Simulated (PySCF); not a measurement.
Zn(k2OAc)2 (C4H6O4Zn), SMILES CC1[O][Zn]2([O]C(C)=[O]->2)<-[O]=1. Atoms are numbered in the order given.

```xyz
15

Zn     0.0069     0.0014     0.0013
C      0.0979     2.3691    -3.0630
C      0.0805     1.4410    -1.8787
O     -0.4289     0.2698    -1.9833
O      0.5510     1.8272    -0.7508
H      0.9688     3.0470    -3.0100
H      0.0947     1.7960    -4.0071
H     -0.8192     2.9931    -3.0351
C     -0.1339    -2.3768     3.0557
C     -0.0707    -1.4386     1.8810
O     -1.0420    -0.6374     1.6420
O      0.9430    -1.4546     1.0969
H      0.8823    -2.6063     3.4233
H     -0.7628    -1.9524     3.8585
H     -0.5986    -3.3277     2.7226
```

Geometry: PBE-D3(BJ)/def2-SVP. The isomer is the one that the SMILES or the coordinates give; other isomers of the formula were not compared. Other conformers were not sampled.

Calculation: PBE/def2-SVP (PySCF).

ESP charges are fitted to the potential on shells at 1.4 to 2.0 van der Waals radii. Atomic charges (e):

| atom | IAO | ESP fit | meta-Löwdin | Mulliken | Löwdin |
|---|---|---|---|---|---|
| Zn1 | 1.37 | 0.92 | 1.23 | 0.70 | 0.75 |
| C2 | -0.45 | -0.60 | -0.33 | 0.02 | -0.08 |
| C3 | 0.46 | 0.75 | 0.45 | 0.14 | 0.03 |
| O4 | -0.60 | -0.57 | -0.56 | -0.34 | -0.24 |
| O5 | -0.60 | -0.58 | -0.56 | -0.34 | -0.24 |
| H6 | 0.16 | 0.18 | 0.13 | 0.06 | 0.05 |
| H7 | 0.16 | 0.17 | 0.13 | 0.06 | 0.05 |
| H8 | 0.17 | 0.18 | 0.13 | 0.07 | 0.06 |
| C9 | -0.45 | -0.57 | -0.33 | 0.02 | -0.08 |
| C10 | 0.46 | 0.75 | 0.45 | 0.14 | 0.03 |
| O11 | -0.60 | -0.58 | -0.56 | -0.34 | -0.24 |
| O12 | -0.60 | -0.58 | -0.56 | -0.34 | -0.24 |
| H13 | 0.16 | 0.17 | 0.13 | 0.06 | 0.05 |
| H14 | 0.16 | 0.17 | 0.13 | 0.06 | 0.05 |
| H15 | 0.17 | 0.18 | 0.13 | 0.07 | 0.06 |
